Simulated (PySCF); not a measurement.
# One change at a time: excitation energies

Theory: TDDFT wB97X-D/def2-SVPD, vertical, gas phase, core orbitals frozen in the response, def2 core potentials past Kr (PySCF 2.14.0, density-fitted response routines). Geometries: PBE0-D3(BJ)/def2-SVP; one conformer of each isolated species. Triplets are in the Tamm–Dancoff approximation. Atoms past krypton carry core potentials; spin–orbit coupling is left out.

Parent: SnH2MeCl, `[H][Sn]([H])([CH3])[Cl]`, with lowest singlet excitation energy 6.49 eV, lowest triplet energy 6.09 eV, HOMO energy -10.19 eV, HOMO–LUMO gap 11.12 eV. Its spectrum: 191 nm (f 0.022); 189 nm (f 0.023); 163 nm (f 0.028); 159 nm (f 0.002); 159 nm (f 0.016).

Shifts from the parent:

```json
{"change": "one ligand: Cl to OMe", "SMILES": "[H][Sn]([H])([CH3])[O]C", "Δ S1 (eV)": "-0.44", "Δ T1 (eV)": "-0.42", "Δ HOMO (eV)": "+0.97", "Δ gap (eV)": "-0.38"}
{"change": "one ligand: Cl to NHMe", "SMILES": "[H][Sn]([H])([CH3])[NH]C", "Δ S1 (eV)": "-0.97", "Δ T1 (eV)": "-1.00", "Δ HOMO (eV)": "+2.01", "Δ gap (eV)": "-1.11"}
{"change": "one ligand: Cl to F", "SMILES": "[H][Sn]([H])([CH3])[F]", "Δ S1 (eV)": "+0.60", "Δ T1 (eV)": "+0.70", "Δ HOMO (eV)": "-0.43", "Δ gap (eV)": "+0.74"}
{"change": "one ligand: Cl to pyrrolidide", "SMILES": "[H][Sn]([H])([CH3])[N]1CCCC1", "Δ S1 (eV)": "-1.18", "Δ T1 (eV)": "-1.12", "Δ HOMO (eV)": "+2.52", "Δ gap (eV)": "-1.65"}
{"change": "one ligand: Cl to NCO", "SMILES": "[H][Sn]([H])([CH3])[N]=C=O", "Δ S1 (eV)": "+0.52", "Δ T1 (eV)": "+0.48", "Δ HOMO (eV)": "+0.32", "Δ gap (eV)": "+0.12"}
{"change": "one ligand: Cl to OEt", "SMILES": "[H][Sn]([H])([CH3])[O]CC", "Δ S1 (eV)": "-0.42", "Δ T1 (eV)": "-0.38", "Δ HOMO (eV)": "+1.03", "Δ gap (eV)": "-0.44"}
```

(1) Predict the same shifts for this change: one ligand: Cl to nBu (`[H][Sn]([H])([CH3])[CH2]CCC`).

Results:

(1) Δ lowest singlet excitation energy +0.73 eV, Δ lowest triplet energy +0.69 eV, Δ HOMO energy +0.84 eV, Δ HOMO–LUMO gap +0.03 eV. Spectrum: 7.22 eV (f 0.036); 7.51 eV (f 0.036); 7.79 eV (f 0.103); 7.91 eV (f 0.330); 8.01 eV (f 0.118). S1 falls most with one ligand: Cl to pyrrolidide (-1.18 eV), and it rises most with one ligand: Cl to nBu (+0.73 eV). S1 is simply the lowest singlet of each species and needn't be the same kind of state throughout. Over these 7 changes the shifts of S1 and of the HOMO–LUMO gap correlate with r = 0.92.

Run times: 8 timed runs behind this (TDDFT wB97X-D/def2-SVPD; inputs of 8 to 20 atoms) took 14 s to 4.3 min of wall time each (median 57 s), on one thread of AMD EPYC or Intel Xeon at 2.5 GHz (where recorded). Some hosts were shared with other jobs, which can slow a run.
